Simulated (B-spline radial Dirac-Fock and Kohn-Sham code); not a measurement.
These are calculated numbers from a radial finite-basis atomic code; the model is Dirac-Fock ΔSCF + Breit + QED. Free atoms and ions in their tabulated ground configurations, energies from the vacuum level.

Q: Order these levels by binding energy, lowest first.
A. Pb⁷⁺ 3s
B. Gd⁶⁺ 3s
C. Fm²⁺ 4p1/2
D. Bi 3p1/2
E. At⁴⁺ 3s
F. Pd⁶⁺ 2p3/2

A: C (1778.7 eV), B (1985.8 eV), F (3290.4 eV), D (3709.8 eV), A (3970.8 eV), E (4372.3 eV).
